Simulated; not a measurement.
An input meant for HfCp*H3 (C₁₀H₁₈Hf) (charge 0, singlet).

```yaml
crystal:
  periodic: [false, false, false]
  atoms:
    - {symbol: Hf, position_ang: [-0.004224, -0.007903, -1.860364]}
    - {symbol: C, position_ang: [-1.532976, -2.243158, 0.456532]}
    - {symbol: C, position_ang: [-0.687625, -1.010572, 0.313024]}
    - {symbol: C, position_ang: [0.748324, -0.960974, 0.312101]}
    - {symbol: C, position_ang: [1.658375, -2.153313, 0.301797]}
    - {symbol: C, position_ang: [1.153935, 0.414979, 0.302510]}
    - {symbol: C, position_ang: [2.557568, 0.938913, 0.396961]}
    - {symbol: C, position_ang: [-0.037927, 1.224414, 0.298962]}
    - {symbol: C, position_ang: [-0.061222, 2.724475, 0.344577]}
    - {symbol: C, position_ang: [-1.169970, 0.345073, 0.305909]}
    - {symbol: C, position_ang: [-2.615889, 0.745728, 0.307053]}
    - {symbol: H, position_ang: [-1.727172, -2.457828, 1.530755]}
    - {symbol: H, position_ang: [-1.041652, -3.133761, 0.021179]}
    - {symbol: H, position_ang: [-2.514891, -2.132505, -0.041966]}
    - {symbol: H, position_ang: [2.658924, -1.902520, -0.100697]}
    - {symbol: H, position_ang: [1.244585, -2.980884, -0.310080]}
    - {symbol: H, position_ang: [1.802645, -2.552963, 1.329538]}
    - {symbol: H, position_ang: [2.694129, 1.869358, -0.188276]}
    - {symbol: H, position_ang: [2.815152, 1.175302, 1.453053]}
    - {symbol: H, position_ang: [3.297422, 0.205172, 0.025341]}
    - {symbol: H, position_ang: [0.715751, 3.172570, -0.307720]}
    - {symbol: H, position_ang: [0.134165, 3.088846, 1.377504]}
    - {symbol: H, position_ang: [-1.038408, 3.130576, 0.021078]}
    - {symbol: H, position_ang: [-2.752108, 1.792382, -0.026381]}
    - {symbol: H, position_ang: [-3.051908, 0.654569, 1.326550]}
    - {symbol: H, position_ang: [-3.224213, 0.099484, -0.359786]}
    - {symbol: H, position_ang: [1.789770, 0.016535, -2.418349]}
    - {symbol: H, position_ang: [-0.937140, 1.524230, -2.420540]}
    - {symbol: H, position_ang: [-0.873430, -1.586245, -2.390276]}
basis:
  gaussian: {orbitals: def2-TZVP, fitting: {mean_field: def2-universal-jkfit}}
magnetization: {spin_polarized: true, initial_magnetization: 1}
hamiltonian: {xc: {name: BHLYP}, dispersion: d3bjatm}
scf: {omitted_lower_state_checks: [starts]}
output: {forces: true}
```

```sh
$ dft run in.yaml --threads 2 --pin off --events-out ev --progress --plain --max-ram 22528MiB --backend cuda --devices 0, --max-vram 18GiB
```

Shortened log:

```
Error: a molecule whose nuclei and cores have a total charge of 90 cannot have a net charge of 0 together with 1 unpaired electrons
```

(1) What is wrong with this run?

## Answers

(1) The number of unpaired electrons doesn't fit the electron count. The input was rejected before any iteration.

The calculation behind this (29 atoms in its input) lasted 0.1 s of wall time on one NVIDIA H100 GPU, with 2 threads of AMD EPYC 7R13. The host and GPU were shared, and the program was a development build.
